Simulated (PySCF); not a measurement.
A GIAO shielding run with PySCF (density fitting, scalar relativity only through the core potential, gas phase) on Ru(NH3)2(CO)3, C3H6N2O3Ru:

```
$ OMP_NUM_THREADS=1 python probes_run.py task.json out

{"job": {"kind": "nmr", "xc": "wB97X-D", "basis": {"default": "pcSseg-1", "Ru": "def2-TZVP"}, "pop": false}, "charge": 0, "multiplicity": 1}
Ru     0.463423    -0.004352     0.246478
N     -1.653744    -0.030388     0.907089
H     -2.154441    -0.873616     0.631450
H     -2.192601     0.773110     0.588300
H     -1.661236    -0.004687     1.926142
N     -0.345242     0.008572    -1.976046
H     -1.260542    -0.397564    -2.164965
H      0.321117    -0.527382    -2.529275
H     -0.351726     0.952024    -2.358515
C      2.229476     0.008014    -0.280270
O      3.325638     0.010496    -0.638112
C      0.688425     1.669227     1.084735
O      0.890946     2.594247     1.753261
C      0.724725    -1.667338     1.090798
O      0.943010    -2.586481     1.762951
```

Hardware: 1 thread of an Intel Xeon, shared host.

(1) How large is the calculation?

(2) How long does it take, and how much memory does it need?

(3) And these other runs on the same molecule and hardware: GIAO shielding at PBE0/pcSseg-1 (def2-TZVP on Ru)?

## Answers

(1) 78 electrons, 206 basis functions and 1107 auxiliary functions.

(2) 79 s of wall time, with 18 SCF cycles and 9 response iterations; peak memory 1.2 GiB. Times on a shared host scatter by some tens of per cent.

(3) PBE0/pcSseg-1 (def2-TZVP on Ru): 206 functions, 78 s.
